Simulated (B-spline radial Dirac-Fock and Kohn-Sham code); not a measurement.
# Electron momentum distribution of Ra⁷⁴⁺: Compton profiles

System: the Ra⁷⁴⁺ ion in the configuration 1s2 2s2 2p6 3s2 3p2.

The run's input, task.json:

```json
{"items": [{
  "Z": 88,
  "q": 74,
  "cfg": [[1, 0, 2], [2, 0, 2], [2, 1, 6], [3, 0, 2], [3, 1, 2]],
  "A": 226,
  "rrms": 5.7211,
  "do": ["scatter"],
  "s": [0.0, 0.06, 0.08, 0.09, 0.12, 0.14, 0.17, 0.22, 0.27, 0.33, 0.4, 0.5, 0.61, 0.76, 0.93, 1.15, 1.42, 1.75, 2.16, 2.66, 3.28, 4.05, 4.99],
  "pz": [0, 0.1, 0.2, 0.3, 0.4, 0.5, 0.6, 0.8, 1.0, 1.2, 1.4, 1.6, 1.8, 2.0, 2.5, 3.0, 4.0, 5.0, 7.0, 10.0, 15.0, 20.0, 30.0, 40.0, 60.0, 100.0],
  "hv_scatter": [5000, 8047.8, 10000, 17479.3, 30000, 100000, 200000, 1000000]
}]}
```

Launch: `python xray_run.py task.json out`

Model: the impulse approximation on Dirac-Fock orbitals of the configuration average with a finite nucleus. Program: a radial atomic solver. pz is in atomic units of momentum; subshell profiles are per electron, for a selection of subshells; open shells are spread over both j values by their weights.

```
 pz   J total   J 2p1/2   J 2p3/2   J 3p3/2
  0    0.3422    0.0135    0.0157    0.0355
0.6    0.3416    0.0135    0.0157    0.0355
0.8    0.3410    0.0135    0.0157    0.0355
  1    0.3403    0.0135    0.0157    0.0355
1.2    0.3395    0.0135    0.0157    0.0355
1.4    0.3385    0.0135    0.0157    0.0355
1.6    0.3374    0.0135    0.0157    0.0354
1.8    0.3361    0.0135    0.0157    0.0354
  2    0.3347    0.0135    0.0157    0.0354
2.5    0.3305    0.0135    0.0157    0.0354
  3    0.3256    0.0135    0.0157    0.0353
  4    0.3136    0.0135    0.0157    0.0349
  5    0.2994    0.0135    0.0157    0.0341
  7    0.2669    0.0135    0.0156    0.0313
 10    0.2177    0.0133    0.0153    0.0238
 15    0.1567    0.0126    0.0142    0.0101
 20    0.1195    0.0113    0.0122   0.00341
 30   0.07032   0.00781   0.00736   0.00194
 40   0.04014   0.00464   0.00375   0.00144
 60   0.01534   0.00143  0.000849  0.000368
100  0.003863  0.000174  6.10e-05  2.46e-05
```

J(0) = 0.3422. The 3s1/2 subshell gives the largest part, 33 %.

Mean momentum ⟨p⟩ by subshell (a.u.): 1s1/2 102, 2s1/2 37.1, 2p1/2 48.0, 2p3/2 39.8, 3s1/2 20.3, 3p1/2 24.0, 3p3/2 21.6.

Values without a named source are computed, but for edge energies of neutral atoms, which are taken from tables.
